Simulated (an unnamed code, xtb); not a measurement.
One start, two levels: Ge4, start arrangement: zigzag chain.

```xyz
4

Ge    -0.9264    -2.4669    -1.7360
Ge    -0.3506    -0.2400    -1.1132
Ge     0.3506     0.2400     1.1132
Ge     0.9264     2.4669     1.7360
```
Charge 0, spin multiplicity 1.

With GFN2-xTB in xtb 6.7.1 the first stationary point (minimum) lies 59.5 kcal/mol below the start; the atoms rearrange to a network that is planar, 5 bonds (2 Ge with 2 neighbours, 2 Ge with 3 neighbours); point group D2h.

Problem. What does PBE-D3(BJ)/def2-TZVP, restricted as run in the unnamed code give from the same start?

Solution. The same connectivity: the first stationary point (minimum) lies 67.7 kcal/mol below the start; the atoms rearrange to a network that is planar, 5 bonds (2 Ge with 2 neighbours, 2 Ge with 3 neighbours); point group D2h.
Distances (Å): Ge1–Ge2 2.472, Ge1–Ge3 2.472, Ge2–Ge3 2.601, Ge2–Ge4 2.472, Ge3–Ge4 2.472; angles (°): Ge2–Ge1–Ge3 63.5, Ge1–Ge2–Ge3 58.3, Ge1–Ge2–Ge4 116.5, Ge3–Ge2–Ge4 58.3, Ge1–Ge3–Ge2 58.3, Ge1–Ge3–Ge4 116.5, Ge2–Ge3–Ge4 58.3, Ge2–Ge4–Ge3 63.5. The multiplicity was held at 1; other spin states were not compared, and one may lie lower. Bonds are judged by distance (1.2 times the sum of covalent radii, 1.32 for bridging hydrogen, 1.5 where pieces are held stiffly; atoms across a flat four-ring of two O, N, S or halogen bridges, and doubly bridged s-block atoms, are not joined).
